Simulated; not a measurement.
Species: Gd IV. Configuration: [Kr] 4d10 4f7 5s2 5p4 6s2 (not the ground configuration).

Method: Dirac Kohn-Sham, BLYP, spin-unpolarised, spherical densities, finite nucleus; open shells are shared between the two j in proportion to 2j + 1; Fermi nuclear charge, rms radius 5.1569 fm; computed with a radial shooting solver on a logarithmic mesh with Libxc functionals.

Energy parts (hartree):
| part | energy |
|---|---|
| total | -11276.3129 |
| kinetic | 12295.4713 |
| electron-nucleus | -27618.3102 |
| Hartree | 4295.9018 |
| exchange-correlation | -249.3758 |

Orbitals (lengths in bohr, moments of r in powers of bohr; <r^-3> diverges for s and p1/2):
| orbital | occ. | eigenvalue (hartree) | <r^2> | <r^-3> | <1/r> |
|---|---|---|---|---|---|
| 1s1/2 | 2 | -1840.634 | 0.0006549 | - | 71.65 |
| 2s1/2 | 2 | -304.9122 | 0.01022 | - | 17.10 |
| 2p1/2 | 2 | -289.6427 | 0.007415 | - | 17.08 |
| 2p3/2 | 4 | -264.0595 | 0.008649 | 9907 | 15.09 |
| 3s1/2 | 2 | -68.62609 | 0.06816 | - | 6.230 |
| 3p1/2 | 2 | -62.00101 | 0.06348 | - | 6.147 |
| 3p3/2 | 4 | -56.75320 | 0.07055 | 2100 | 5.643 |
| 3d3/2 | 4 | -45.29875 | 0.05632 | 352.9 | 5.522 |
| 3d5/2 | 6 | -44.15502 | 0.05829 | 313.7 | 5.397 |
| 4s1/2 | 2 | -14.88683 | 0.3453 | - | 2.604 |
| 4p1/2 | 2 | -12.30722 | 0.3632 | - | 2.498 |
| 4p3/2 | 4 | -11.13900 | 0.4020 | 468.4 | 2.327 |
| 4d3/2 | 4 | -6.88589 | 0.4604 | 66.84 | 2.110 |
| 4d5/2 | 6 | -6.67467 | 0.4755 | 58.59 | 2.068 |
| 4f5/2 | 3 | -1.65870 | 0.8508 | 8.564 | 1.566 |
| 4f7/2 | 4 | -1.62985 | 0.8701 | 8.276 | 1.550 |
| 5s1/2 | 2 | -3.10230 | 1.887 | - | 1.030 |
| 5p1/2 | 1.33333 | -2.35745 | 2.290 | - | 0.9269 |
| 5p3/2 | 2.66667 | -2.17577 | 2.543 | 72.64 | 0.8709 |
| 5d3/2 | 0 | -1.15820 | 4.420 | 6.657 | 0.6531 |
| 5d5/2 | 0 | -1.13743 | 4.558 | 5.831 | 0.6421 |
| 5f5/2 | 0 | -0.43075 | 17.64 | 0.3609 | 0.3192 |
| 5f7/2 | 0 | -0.42956 | 17.77 | 0.3575 | 0.3184 |
| 6s1/2 | 2 | -0.97484 | 9.521 | - | 0.4415 |
| 6p1/2 | 0 | -0.77737 | 12.26 | - | 0.3888 |
| 6p3/2 | 0 | -0.74158 | 13.27 | 14.58 | 0.3725 |
| 7s1/2 | 0 | -0.45125 | 33.41 | - | 0.2393 |

The highest occupied level is 6s1/2 at -26.527 eV. The configuration is held as typed, so some empty levels lie below it. The density falls to 0.001 e/bohr^3 at r = 4.34 bohr. The electron density at the nucleus is 6.288e+05 e/bohr^3. Summed over all electrons, <r^2> = 47.59 bohr^2, which gives a Langevin (diamagnetic) susceptibility term of -37.7 x 10^-6 cm^3/mol.

The run behind this took 0.22 s of wall time on one thread of Arm Neoverse N1. The host was shared with other jobs, which can slow a run.
